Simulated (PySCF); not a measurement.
PySCF input (CCSD(T)/cc-pVDZ):

```python
from pyscf import gto, scf, mp, cc as ccmod

mol = gto.M(
    atom='''
    P     0.03250720   -0.05666463    0.05072503
    H     0.00392946   -0.00963856   -1.35582486
    H     1.39733700    0.61532213    0.12299923
    H    -0.65116604    1.13786303    0.34586113
    H    -1.23770843   -0.89357720    0.12608909
    ''',
    basis='cc-pvdz',
    charge=0,
    spin=1,
    verbose=4,
)

mf = scf.UHF(mol)
mf.conv_tol = 1e-10
mf.max_cycle = 100
mf.kernel()
mo, _, stable, _ = mf.stability(return_status=True)
if not stable:
    mf.kernel(mf.make_rdm1(mo, mf.mo_occ))
mp2 = mp.MP2(mf, frozen=5).run()
cc = ccmod.CCSD(mf, frozen=5)
cc.max_cycle = 100
cc.kernel()
et = cc.ccsd_t()
print(f'E(CCSD(T)) = {cc.e_tot + et:.9f}')
```

End of the output:

```
Extra cycle  E= -342.961846494474  delta_E= -2.27e-12  |g|= 6.39e-07  |ddm|= 1.73e-06
converged SCF energy = -342.961846494474  <S^2> = 0.78048187  2S+1 = 2.0302531
uhf_internal: lowest eigs of H = [0.30616202 0.3723546  0.38120939]
<class 'pyscf.scf.uhf.UHF'> wavefunction is stable in the internal stability analysis

******** <class 'pyscf.mp.ump2.UMP2'> ********
nocc = (np.int64(5), np.int64(4)), nmo = (33, 33)
frozen orbitals 5
E(UMP2) = -343.104576783936  E_corr = -0.142730289462044
E(SCS-UMP2) = -343.112945115015  E_corr = -0.151098620540875
E_corr(same-spin) = -0.0232819924772052
E_corr(oppo-spin) = -0.119448296984839

******** <class 'pyscf.cc.uccsd.UCCSD'> ********
CC2 = 0
CCSD nocc = (np.int64(5), np.int64(4)), nmo = (33, 33)
frozen orbitals 5
max_cycle = 100
direct = 0
conv_tol = 1e-07
conv_tol_normt = 1e-06
diis_space = 6
diis_start_cycle = 0
diis_start_energy_diff = 1e+09
Init t2, MP2 energy = -0.142730287791144
Init E_corr(UCCSD) = -0.142730287791662
cycle = 1  E_corr(UCCSD) = -0.166151130344604  dE = -0.0234208426  norm(t1,t2) = 0.0589855
cycle = 2  E_corr(UCCSD) = -0.172114819542953  dE = -0.0059636892  norm(t1,t2) = 0.0229802
cycle = 3  E_corr(UCCSD) = -0.17556187793276  dE = -0.00344705839  norm(t1,t2) = 0.0115402
cycle = 4  E_corr(UCCSD) = -0.175418798774724  dE = 0.000143079158  norm(t1,t2) = 0.00293391
cycle = 5  E_corr(UCCSD) = -0.175419677526912  dE = -8.78752188e-07  norm(t1,t2) = 0.000924886
cycle = 6  E_corr(UCCSD) = -0.175433842750849  dE = -1.41652239e-05  norm(t1,t2) = 0.000366732
cycle = 7  E_corr(UCCSD) = -0.175430621839928  dE = 3.22091092e-06  norm(t1,t2) = 0.000154008
cycle = 8  E_corr(UCCSD) = -0.175430623938483  dE = -2.09855477e-09  norm(t1,t2) = 4.61307e-05
cycle = 9  E_corr(UCCSD) = -0.17543077422391  dE = -1.50285427e-07  norm(t1,t2) = 1.76903e-05
cycle = 10  E_corr(UCCSD) = -0.175430560200841  dE = 2.14023069e-07  norm(t1,t2) = 5.91904e-06
cycle = 11  E_corr(UCCSD) = -0.175430554147977  dE = 6.05286374e-09  norm(t1,t2) = 2.18216e-06
cycle = 12  E_corr(UCCSD) = -0.175430587454239  dE = -3.33062613e-08  norm(t1,t2) = 7.20022e-07
UCCSD converged
E(UCCSD) = -343.1372770819286  E_corr = -0.1754305874542385
UCCSD(T) correction = -0.00400738754825826
E(CCSD(T)) = -343.141284469
```
